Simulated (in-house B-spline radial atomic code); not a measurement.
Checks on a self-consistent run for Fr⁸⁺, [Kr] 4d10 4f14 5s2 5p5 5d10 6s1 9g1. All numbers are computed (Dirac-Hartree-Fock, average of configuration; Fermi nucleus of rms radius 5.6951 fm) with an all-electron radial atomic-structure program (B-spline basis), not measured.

| orbital | q | ε (Eh) | <1/r> | <r²> | small-component weight |
| --- | --- | --- | --- | --- | --- |
| 1s1/2 | 2 | -3747.18164 | 111.26 | 0.000305659 | 0.11186 |
| 2s1/2 | 2 | -695.12684 | 27.8229 | 0.0045418 | 0.026104 |
| 2p1/2 | 2 | -668.12876 | 27.7319 | 0.00317323 | 0.02618 |
| 2p3/2 | 4 | -561.07016 | 21.354 | 0.00434242 | 0.022618 |
| 3s1/2 | 2 | -177.78989 | 10.1854 | 0.0293147 | 0.0088971 |
| 3p1/2 | 2 | -165.59794 | 10.0807 | 0.0265521 | 0.0088319 |
| 3p3/2 | 4 | -141.02634 | 8.41037 | 0.0327276 | 0.0078047 |
| 3d3/2 | 4 | -121.52354 | 8.29336 | 0.0248224 | 0.0076616 |
| 3d5/2 | 6 | -116.44598 | 7.9371 | 0.0264833 | 0.0073924 |
| 4s1/2 | 2 | -48.03590 | 4.33467 | 0.138067 | 0.0031236 |
| 4p1/2 | 2 | -42.60329 | 4.22008 | 0.139291 | 0.0030206 |
| 4p3/2 | 4 | -36.30110 | 3.66666 | 0.167261 | 0.0026561 |
| 4d3/2 | 4 | -27.53928 | 3.48014 | 0.169356 | 0.002451 |
| 4d5/2 | 6 | -26.35622 | 3.35614 | 0.178683 | 0.0023523 |
| 4f5/2 | 6 | -14.82974 | 3.05145 | 0.181168 | 0.0019901 |
| 4f7/2 | 8 | -14.54266 | 3.00482 | 0.186136 | 0.0019497 |
| 5s1/2 | 2 | -13.51843 | 1.85688 | 0.629945 | 0.00090801 |
| 5p1/2 | 1.6667 | -11.49574 | 1.75265 | 0.693845 | 0.00083208 |
| 5p3/2 | 3.3333 | -10.11714 | 1.5624 | 0.82509 | 0.00072269 |
| 5d3/2 | 4 | -6.89588 | 1.35159 | 1.06222 | 0.00056199 |
| 5d5/2 | 6 | -6.68857 | 1.30795 | 1.12072 | 0.0005345 |
| 6s1/2 | 1 | -4.95719 | 0.863352 | 2.64298 | 0.00027433 |
| 9g7/2 | 0.44444 | -0.51667 | 0.122799 | 159.899 | 1.6636e-05 |
| 9g9/2 | 0.55556 | -0.51686 | 0.122829 | 159.783 | 1.6648e-05 |

Electron-electron repulsion V_ee = 8430.2065 hartree.

What total energy follows from the eigenvalues?

The eigenvalues count the repulsion twice, so E = Σqε - V_ee = -15854.012 - 8430.207 = -24284.219 hartree; the run printed -24284.219.

Does the Dirac virial theorem hold?

For a point nucleus E = -2c²Σq·w, with w the small-component weight. Here Σq·w = 0.64617 and c = 137.0360, so the ratio E/(-2c²Σq·w) is 1.000648; the finite nucleus accounts for the departure from 1.

What diamagnetic shielding (Lamb formula) and susceptibility (Langevin formula) do the radii give?

σ = (α²/3)Σq<1/r> = 708.279/(3·137.036²) = 12572 ppm, and χ = -0.79199×10⁻⁶·Σq<r²> = -146.3×10⁻⁶ cm³/mol with Σq<r²> = 184.7 bohr². Both are non-relativistic formulas without the paramagnetism of open shells; for so heavy an element the full relativistic shielding is larger by tens of per cent and can be twice as large.

The run behind this took 1.9 s of wall time on one thread (processor not recorded).
